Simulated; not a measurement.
Redistribution: SiH2(CH3)Br + Si(SiH3)F3 → SiH2(SiH3)Br + Si(CH3)F3

Gas-phase species: SiH2(CH3)Br, singlet; Si(SiH3)F3, singlet; SiH2(SiH3)Br, singlet; Si(CH3)F3 (methyltrifluorosilane), singlet. The partners trade CH3 for SiH3; both sit on Si, so the bond types are kept.

Shapes, held fixed at every level: PBE0-D4/def2-TZVP. Programs: an electronic-structure code. The zero-point and thermal change to 298 K, harmonic and unscaled (PBE0-D4/def2-TZVP), is -0.4 kJ/mol.

| level | kind | ΔH(298 K) (kJ/mol) | less CCSD(T)/def2-TZVPP |
| --- | --- | --- | --- |
| HF/def2-SVP | Hartree–Fock | -24.9 | -2.1 |
| HF/def2-TZVPP | Hartree–Fock | -22.8 | 0.0 |
| r2SCAN-D4/def2-TZVPP | meta-GGA | -23.1 | -0.3 |
| B3LYP-D4/def2-TZVPP | global hybrid | -19.7 | +3.1 |
| wB97M-V/def2-TZVPP | range-separated hybrid | -20.9 | +1.9 |
| wB97X-V/def2-TZVPP | range-separated hybrid | -19.7 | +3.1 |
| MP2/def2-SVP | perturbation theory | -24.7 | -1.9 |
| CCSD(T)/def2-TZVPP | coupled cluster or CI | -22.8 | 0.0 |

The highest level, CCSD(T)/def2-TZVPP, gives ΔH(298 K) = -22.8 kJ/mol; the levels span -24.9 to -19.7. The column of differences is taken from that level and isn't an error. No measured value is set beside it here. Relativity is left out for Br. Outer-core shells of Br are correlated, in sets that cover them unevenly.

Run times: 28 timed runs behind this (inputs of 8 atoms) took 1.4 s to 2.9 min of wall time each (median 6.3 s), on 2 to 4 threads (processor not recorded). For example: CCSD(T)/def2-SVP single point (4 runs), 1.4 to 5 s each; PBE0-D4/def2-TZVP vibrational analysis (4 runs), 42 s to 2.9 min each. Each time covers all that its run computed. The program was a development build.
